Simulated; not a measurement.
Reactions of CH6AlBO (`C[BH][AlH][OH]`).

Program: an electronic-structure code. Geometries: PBE0-D4/def2-TZVP. ΔE: electronic, gas phase. CCSD(T)/CBS adds triple-zeta CCSD(T) − MP2 to the extrapolated MP2 energy (def2 sets, frozen cores). This one scheme is used for every species. def2 core potentials past Kr. For I, Se, Ti outer-core shells are correlated without core-valence functions, which leaves a few kJ/mol of doubt a bond. Scalar relativity is left out up to krypton. One conformer a species, not always the lowest. Close contacts that the SMILES don't draw, and that count in the energies: Se···Al 2.72 Å in `[OH][AlH][CH2][SeH]`.

(1) Order these by ΔE at CCSD(T)/CBS, lowest first. (Best estimate.)
A. `C[BH][AlH][OH]` + `O[SiH2][SiH3]` → `CBO[SiH2][SiH3]` + `[OH][AlH2]`
B. `C[BH][AlH][OH]` + `C=C=[C]([AlH2])[SiH3]` → `C[BH][AlH][AlH2]` + `C=C=C(O)[SiH3]`
C. `C[BH][AlH][OH]` + HI → `[OH][AlH][I]` + `BC`
D. `C[BH][AlH][OH]` + propane → `CBCC` + `[CH3][AlH][OH]`
E. `C[BH][AlH][OH]` + `C[SeH]` → `[OH][AlH][CH2][SeH]` + `BC`
F. `C[BH][AlH][OH]` + `O=C[SiH2]Cl` → `CB[SiH2]Cl` + `O=[CH][AlH][OH]`
G. `C[BH][AlH][OH]` + `[F][Ti]([F])([F])[SeH]` → `[OH][AlH][BH][SeH]` + `[CH3][Ti]([F])([F])[F]`

Largest T1 diagnostic: 0.023, for `[F][Ti]([F])([F])[SeH]`.

## Answers

(1) C (-195.4 kJ/mol), A (-176.4 kJ/mol), D (-81.2 kJ/mol), E (-50.3 kJ/mol), F (-18.0 kJ/mol), G (-5.3 kJ/mol), B (+269.0 kJ/mol).

Wall-clock times of runs on species here (2 to 14 atoms): PBE0-D4/def2-TZVP relaxation (21 runs), 2 s to 3.9 min each; PBE0-D4/def2-TZVP vibrational analysis (19 runs), 3.6 s to 5.3 min each. They ran on 2 to 4 threads of various AMD EPYC, Arm Neoverse and Intel Xeon processors (where recorded). Some hosts were shared, and the program was a development build.
